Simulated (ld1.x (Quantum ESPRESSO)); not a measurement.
# Cutoff test, actinium (Ac), PAW

```
Element                 : Ac
Generator               : ld1.x (Quantum ESPRESSO) 7.5
Type                    : PAW
Functional              : PBEsol
Relativity              : scalar-relativistic
Frozen core             : [Xe] 4f14 5d10
Valence charge          : 11
Reference configuration : 6s2 6p6 6d1 7s2 7p0
Partial waves           : 6s (bound): rcut 2.30, rcutus 2.55 bohr; 7s (bound): rcut 2.30, rcutus 2.55 bohr; 6p (bound): rcut 3.80, rcutus 4.20 bohr; 7p (bound, empty): rcut 3.80, rcutus 4.20 bohr; 6d (bound): rcut 4.30, rcutus 4.65 bohr; 6d channel at 0.85 Ry: rcut 4.30, rcutus 4.65 bohr; 5f channel at 0.4 Ry: rcut 3.35, rcutus 4.20 bohr; 5f channel at 1.7 Ry: rcut 3.35, rcutus 4.20 bohr
Local potential         : all-electron potential smoothed inside 4.15 bohr (lloc = -1)
Core correction         : Bessel-smoothed model core inside 1.35 bohr
Augmentation charge     : PSQ, inside the norm-conserving radii
```

The pseudo-atom Hamiltonian at the reference potential is diagonalised in spherical Bessel functions j_l(qr) that vanish at 20 bohr, with q² up to the cutoff. All-electron valence levels (Ry): 6s -2.9875, 7s -0.2921, 6p -1.4802, 7p -0.0856, 6d -0.1668.

How do the lowest levels (Ry) of each channel move with the cutoff, and are there ghosts?

```csv
cutoff (Ry),s #1,s #2,p #1,p #2,d #1,f #1,f #2,Σ f·Δε (mRy)
8,-2.9862,-0.2792,-1.4802,-0.0847,-0.1668,0.0916,0.2027,28.5
10,-2.9871,-0.2878,-1.4802,-0.0848,-0.1668,0.0915,0.2021,9.6
12,-2.9872,-0.2910,-1.4802,-0.0854,-0.1668,0.0915,0.2020,3.0
15,-2.9874,-0.2919,-1.4802,-0.0854,-0.1668,0.0915,0.2020,0.8
18,-2.9875,-0.2920,-1.4802,-0.0855,-0.1668,0.0915,0.2020,0.2
21,-2.9875,-0.2920,-1.4802,-0.0855,-0.1668,0.0915,0.2020,0.2
400,-2.9875,-0.2921,-1.4802,-0.0855,-0.1668,0.0915,0.2020,0.0
```

Result: no extra level below or beside the all-electron valence levels (s, p, d, f tested); 10 mRy is reached at 10 Ry and 1 mRy at 15 Ry.

Test run stopped at test 4 of 7 (negative rho), 1 before it not solved.

The run behind this took 2.6 s of wall time on one thread (processor not recorded).
